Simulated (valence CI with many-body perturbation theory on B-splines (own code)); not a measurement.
**Valence orbitals of Rg LXXI**

Method: configuration interaction combined with many-body perturbation theory (CI+MBPT): five valence electrons over a frozen Dirac-Fock core [Kr], radial functions for each j: 7 s, 7 p, 8 d, 6 f, 4 g, 1 h, with the one-electron correlation potential Σ1, the two-electron term Σ2, the three-electron term Σ3, Breit, model QED; selected CI, second order for the rest (own B-spline code, finite nucleus).

No measured spectrum was set against this ion. As an estimate, large intervals hold to a few tenths of a per cent, small ones and those within an open d or f shell to about a per cent. The list stops below the first excitations out of the core. Only levels of the ground parity were solved; by the run's estimate the other parity begins above the list, which can be wrong where configurations are misplaced. The start configuration was taken from a lighter ion of the sequence.

These are the spectroscopic orbitals of the CI (the correlating ones are not listed), shaped by the core and the other valence electrons. h is the expectation value of the core's Dirac-Fock operator, without the valence repulsion; Σ1 is computed up to l = 3 at one energy for each symmetry, that of its lowest orbital but kept below the first core excitation, so for empty shells it is not the orbital's own correlation shift; Breit and QED include the response of the core.

```tsv
Orbital	h (hartree)	Σ1 (cm⁻¹)	Breit (cm⁻¹)	QED (cm⁻¹)	⟨r⟩ (bohr)
5s1/2	-153.29	-14229	34846	24070	0.3778
6s1/2	-100.59	-5725	18248	12979	0.5759
7s1/2	-71.108	-3011	10556	7723	0.8170
5p1/2	-149.3	-15342	52757	5342	0.3757
6p1/2	-98.416	-6368	28339	2926	0.5764
7p1/2	-69.792	-3392	16264	1756	0.8203
5p3/2	-134.59	-10598	22244	5526	0.4200
6p3/2	-90.453	-4772	12476	3137	0.6291
7p3/2	-64.993	-2642	8986	1923	0.8825
4d3/2	-211.21	-27063	49017	-2459	0.2337
5d3/2	-128.82	-13381	22156	-798	0.4096
6d3/2	-87.261	-6289	12182	-397	0.6264
4d5/2	-205.37	-24520	31216	13.0	0.2420
5d5/2	-126.08	-12902	14488	281	0.4195
6d5/2	-85.737	-5990	8100	190	0.6384
4f5/2	-192.26	-50995	20547	-3390	0.2152
5f5/2	-120.25	-13195	9083	-1330	0.3996
4f7/2	-190.38	-40282	9169	-2083	0.2189
5f7/2	-119.33	-12063	4140	-736	0.4036
5g7/2	-114.93		794	-687	0.3663
5g9/2	-114.54		-671	-409	0.3685
```

Among the shells of the start configuration 4d5, Σ1 is largest in size for 4d3/2, where it is 0.058 % of h.

Lowest root of each symmetry, sizes in configuration state functions:

| J | Parity | Roots | Reference | Variational | Second order | Change by selected CI (cm⁻¹) | Change by second order (cm⁻¹) |
| --- | --- | --- | --- | --- | --- | --- | --- |
| 1/2 | even | 2 | 77 | 17432 | 159392 | -12899 | -21 |
| 3/2 | even | 3 | 141 | 25447 | 302126 | -11275 | -30 |
| 5/2 | even | 4 | 183 | 25124 | 407145 | -11479 | -41 |
| 7/2 | even | 3 | 192 | 23964 | 456941 | -11054 | -83 |
| 9/2 | even | 2 | 181 | 23849 | 451504 | -11719 | -81 |
| 11/2 | even | 2 | 150 | 24127 | 402295 | -11090 | -40 |

Run time: the calculation behind this took 1.8 min of wall time on one thread of Arm Neoverse V2. The host was shared with other jobs, which can slow a run.
